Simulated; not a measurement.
Sg3+, 103 electrons, occupied as [Rn] 5f13 6d2.5 7s1.5 (fractional occupations, a model configuration).

Calculated with a radial shooting solver on a logarithmic mesh with Libxc functionals: scalar-relativistic Kohn-Sham, PBE, spin-polarised, spherical densities, point nucleus; open shells are filled with parallel spins first (spin-orbit coupling, left out, can overturn this in heavy ions).

Energy parts (hartree):
| part | energy |
|---|---|
| total | -40531.2680 |
| kinetic | 51907.1466 |
| electron-nucleus | -106357.1160 |
| Hartree | 14532.5242 |
| exchange-correlation | -613.8228 |

Orbitals (lengths in bohr, moments of r in powers of bohr; <r^-3> diverges for s and p1/2; r(max) is where P^2 peaks):
| orbital | occ. | eigenvalue (hartree) | <r^-3> | r(max) |
|---|---|---|---|---|
| 1s up | 1 | -6121.474 | - | 0.006025 |
| 1s down | 1 | -6121.473 | - | 0.006025 |
| 2s up | 1 | -1214.602 | - | 0.03796 |
| 2s down | 1 | -1214.599 | - | 0.03796 |
| 2p up | 3 | -942.1494 | 89420 | 0.03433 |
| 2p down | 3 | -942.1464 | 89420 | 0.03433 |
| 3s up | 1 | -321.1440 | - | 0.1090 |
| 3s down | 1 | -321.1354 | - | 0.1090 |
| 3p up | 3 | -247.9267 | 22980 | 0.1161 |
| 3p down | 3 | -247.9173 | 22980 | 0.1161 |
| 3d up | 5 | -199.1249 | 2178 | 0.09578 |
| 3d down | 5 | -199.1162 | 2178 | 0.09578 |
| 4s up | 1 | -89.65123 | - | 0.2417 |
| 4s down | 1 | -89.64390 | - | 0.2417 |
| 4p up | 3 | -65.94909 | 6501 | 0.2667 |
| 4p down | 3 | -65.94294 | 6500 | 0.2667 |
| 4d up | 5 | -47.35085 | 576.1 | 0.2692 |
| 4d down | 5 | -47.34371 | 576.1 | 0.2692 |
| 4f up | 7 | -29.29696 | 134.5 | 0.2283 |
| 4f down | 7 | -29.28718 | 134.5 | 0.2283 |
| 5s up | 1 | -22.84352 | - | 0.4862 |
| 5s down | 1 | -22.81685 | - | 0.4861 |
| 5p up | 3 | -15.11043 | 1770 | 0.5515 |
| 5p down | 3 | -15.07947 | 1771 | 0.5514 |
| 5d up | 5 | -8.52817 | 135.3 | 0.6098 |
| 5d down | 5 | -8.49487 | 135.4 | 0.6097 |
| 5f up | 7 | -2.47826 | 20.42 | 0.6994 |
| 5f down | 6 | -2.43788 | 20.55 | 0.6989 |
| 6s up | 1 | -4.69019 | - | 0.9898 |
| 6s down | 1 | -4.64203 | - | 0.9884 |
| 6p up | 3 | -2.75333 | 314.6 | 1.203 |
| 6p down | 3 | -2.68644 | 320.3 | 1.198 |
| 6d up | 2.5 | -1.24393 | 14.19 | 1.598 |
| 6d down | 0 | -1.16159 | 14.28 | 1.588 |
| 7s up | 1 | -1.21745 | - | 2.240 |
| 7s down | 0.5 | -1.14417 | - | 2.259 |

The highest occupied level is 7s down at -31.134 eV. The configuration is held as typed, so some empty levels lie below it. The density falls to 0.001 e/bohr^3 at r = 3.88 bohr.

The calculation behind this took 0.44 s on one thread (processor not recorded).
